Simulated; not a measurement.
## Relative stability

Two relaxed structures of CH5B2Cl, singlet (PBE0-D4/def2-TZVP; forces vanish, vibrations not checked).

A:

B1  (-0.379, 0.068, -0.067)
C2  (0.157, -0.145, 1.381)
B3  (0.164, -0.744, -1.413)
Cl4  (-0.667, -2.221, -1.871)
H5  (0.736, -1.054, 1.550)
H6  (-1.226, 0.910, -0.226)
H7  (0.834, 0.707, 1.555)
H8  (-0.620, -0.052, 2.144)
H9  (1.072, -0.422, -2.123)
(Å)

B:

```
9
angstrom
B -0.6541 1.1550 0.0484
C 0.1080 -0.0680 0.6304
B 0.5660 -0.9569 -0.5531
Cl -0.1367 -2.5362 -0.8230
H -0.0928 1.9092 -0.6926
H -1.8035 1.3517 0.3133
H 1.0532 0.3571 1.0091
H -0.4282 -0.6096 1.4082
H 1.3881 -0.6023 -1.3407
```

Program: an electronic-structure code. Basis: def2-TZVPP. Cores are frozen in the correlated methods. B3LYP uses VWN-RPA correlation.

Which structure is lower at CCSD(T), and by how much? (Judge from chemistry; the value comes from the calculation.)

Computed: B, by 8.33 kcal/mol (electronic energy, against the other). By their contacts, A is CH₅B₂Cl ([CH3][BH][BH][Cl]) and B is CH₅B₂Cl ([BH2][CH2][BH][Cl]).

All methods give the same order:

```tsv
method	E(B) − E(A) (kcal/mol)
PBE-D4	-6.53
r2SCAN-D4	-7.41
PBE0-D4	-7.11
B3LYP-D4	-7.08
wB97M-V	-8.54
HF	-7.67
MP2	-9.84
CCSD	-8.06
CCSD(T)	-8.33
```

T1 diagnostic: at most 0.012.

Labels in which every atom is bracketed show which atoms are joined, not bond orders.

For scale, one of the runs: CCSD(T)/def2-TZVPP, 205 basis functions, launched by `dft run in.yaml --threads 2 --pin off --events-out ev --progress --plain --max-ram 4352MiB`. Time: 65 s of wall clock on 2 CPU threads of an Arm Neoverse V1; the host was shared. Peak host memory: 2.6 GiB.
